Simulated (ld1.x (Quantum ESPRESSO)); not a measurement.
**Logarithmic derivatives: plutonium (Pu), TM**

Pu, norm-conserving Troullier–Martins (Kleinman–Bylander form), made with ld1.x (Quantum ESPRESSO) 7.5 (LDA (PZ), scalar-relativistic). Core [Xe] 4f14 5d10, reference 5f6 6s2 6p6 6d0 7s1.5 7p0 (charge +0.5). Waves: 6s (bound): rc 1.65 bohr; 6p (bound): rc 2.18 bohr; 6d (bound, empty): rc 4.20 bohr; 5f (bound): rc 1.10 bohr. Local part: all-electron potential smoothed inside 3.45 bohr (lloc = -1). Core correction: Bessel-smoothed model core, default radius (core density twice the valence density).

Occupied shells without a wave of their own: 7s. They enter only through the test configuration that unscreens the potential, and ld1.x also counts them in the model core charge.

The phase is arctan(r·u′/u) with u = r·R(r), unwrapped; energies in Ry, scanned from -6 to 5 Ry. A pole is an energy at which the radial function vanishes at the test radius. The pseudo phase is shifted by a multiple of π to meet the all-electron one at the reference energy, and phase errors are pseudo minus all-electron; the curves can meet again beyond the range given. Levels narrower than the energy grid can be missing from the lists of poles.

```csv
channel,radius (bohr),reference energy (Ry),"poles, all-electron","poles, pseudo",unbroken range about the reference energy with phases within 0.05 rad,phase error 1 Ry above the reference energy (rad)
s,4.54,-3.84,"-0.06, 2.80","-0.02, 2.12, 4.61",below -0.8,+0.000
p,4.54,-1.88,"-1.86, 0.70, 3.88","-1.86, 0.75, 3.86",below -0.3,+0.002
d,4.54,-0.31,"-0.12, 2.00","-0.12, 2.08",below 0.6,+0.097
f,4.54,-0.37,"-0.36, 1.38, 4.03","-0.36, 1.53, 4.74",below 0.3,+0.168
```

The potential misses its own reference levels by up to 0.3 eV. ld1.x takes every shell without a wave as core, so the model core holds the 7s electrons as well and exchange and correlation see them twice. This cancels in the reference configuration, but the file is broken for other ones, and its errors say nothing about a proper core correction.

Phases in the d channel:

| E (Ry) | all-electron | pseudo |
| --- | --- | --- |
| -6.00 | 1.479 | 1.479 |
| -5.48 | 1.475 | 1.475 |
| -4.96 | 1.469 | 1.469 |
| -4.44 | 1.463 | 1.463 |
| -3.92 | 1.456 | 1.456 |
| -3.40 | 1.447 | 1.447 |
| -2.88 | 1.435 | 1.435 |
| -2.36 | 1.419 | 1.419 |
| -1.84 | 1.395 | 1.395 |
| -1.32 | 1.354 | 1.354 |
| -0.80 | 1.248 | 1.248 |
| -0.28 | -1.169 | -1.169 |
| 0.24 | -1.833 | -1.828 |
| 0.76 | -3.113 | -2.974 |
| 1.28 | -4.511 | -4.488 |
| 1.80 | -4.678 | -4.665 |
| 2.32 | -4.762 | -4.748 |
| 2.84 | -4.860 | -4.831 |
| 3.36 | -5.210 | -5.043 |
| 3.88 | -7.457 | -7.196 |
| 4.40 | -7.732 | -7.703 |
| 4.92 | -7.806 | -7.796 |

The calculation behind this took 3.5 s of wall time on one thread (processor not recorded).
